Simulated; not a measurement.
Computed with an electronic-structure code on PBE0-D4/def2-TZVP structures; ΔE is electronic, products minus reactants. CCSD(T)/CBS is the MP2 limit (def2-TZVPP, def2-QZVPP) plus CCSD(T) − MP2 in def2-TZVPP, frozen cores. DFT in def2-TZVPP. B3LYP here is the variant with VWN-RPA as its local correlation; programs differ in this. HSE06 is defined as in plane-wave codes. One conformer a species, not always the lowest.

Reaction (isomerisation): `C[SiH](F)SS` → `CS[SiH](F)S`

```
             level  ΔE (kJ/mol)  difference from CCSD(T)/CBS
       LDA (SPW92)        -37.8                          5.2
            PBE-D4        -38.2                          4.8
         revPBE-D4        -39.1                          3.9
           BLYP-D4        -35.6                          7.4
         r2SCAN-D4        -41.5                          1.5
            B97M-V        -41.6                          1.4
           PBE0-D4        -41.1                          1.9
          B3LYP-D4        -38.1                          4.9
        r2SCANh-D4        -42.0                          1.0
        r2SCAN0-D4        -42.8                          0.2
          HSE06-D4        -41.0                          2.0
          BHLYP-D4        -41.2                          1.8
           ωB97X-V        -43.2                         -0.2
           ωB97M-V        -40.0                          3.0
          PBE-QIDH        -45.4                         -2.4
               PBE        -38.1                          4.9
            revPBE        -38.3                          4.7
              BLYP        -35.3                          7.7
            r2SCAN        -41.5                          1.5
              PBE0        -41.1                          1.9
             B3LYP        -37.9                          5.1
           r2SCANh        -42.1                          0.9
           r2SCAN0        -42.8                          0.2
             HSE06        -41.0                          2.0
             BHLYP        -41.2                          1.8
         CAM-B3LYP        -39.8                          3.2
RPA@PBE/def2-TZVPP        -42.3                          0.7
       HF/def2-SVP        -52.2                         -9.2
      MP2/def2-SVP        -58.2                        -15.2
     CCSD/def2-SVP        -53.6                        -10.6
  CCSD(T)/def2-SVP        -53.9                        -10.9
    MP2/def2-TZVPP        -47.7                         -4.7
SCS-MP2/def2-TZVPP        -46.1                         -3.1
   CCSD/def2-TZVPP        -44.4                         -1.4
CCSD(T)/def2-TZVPP        -44.4                         -1.4
     HF/def2-QZVPP        -45.5                         -2.5
    MP2/def2-QZVPP        -46.7                         -3.7
SCS-MP2/def2-QZVPP        -45.5                         -2.5
      HF/CBS(def2)        -45.4                         -2.4
     MP2/CBS(def2)        -46.3                         -3.3
       CCSD(T)/CBS        -43.0                            0
```

Largest T1 diagnostic among the species: 0.012.

At CCSD(T), def2-SVP lies −10.9 kJ/mol from the extrapolated value and def2-TZVPP −1.5 kJ/mol. From BLYP to BHLYP (50 % exact exchange), in def2-TZVPP and without D4, ΔE moves by −5.9 kJ/mol. Leaving LDA and LC-ωPBE aside and taking each functional with its dispersion term where it has one, the values spread over 9.8 kJ/mol, from PBE-QIDH to BLYP-D4.

CCSD(T)/CBS has its own doubt, a few kJ/mol and more with outer-core shells, so smaller differences from it don't rank the levels.

Wall-clock times of runs on species here (10 atoms): BLYP-D4/def2-TZVPP single point (2 runs), 1.9 to 2.5 s each; LC-wPBE/def2-TZVPP single point (2 runs), 2.5 to 3.2 s each; r2SCAN-D4/def2-TZVPP single point (2 runs), 4.5 to 6.5 s each; r2SCANh-D4/def2-TZVPP single point (2 runs), 4.6 to 7 s each; MP2/def2-QZVPP single point (2 runs), 19 to 24 s each; CCSD(T)/def2-TZVPP single point (2 runs), 2 to 3 min each. They ran on 4 threads of AMD EPYC 7B13 or Arm Neoverse V2. The hosts were shared, so the times are rough. The program was a development build.
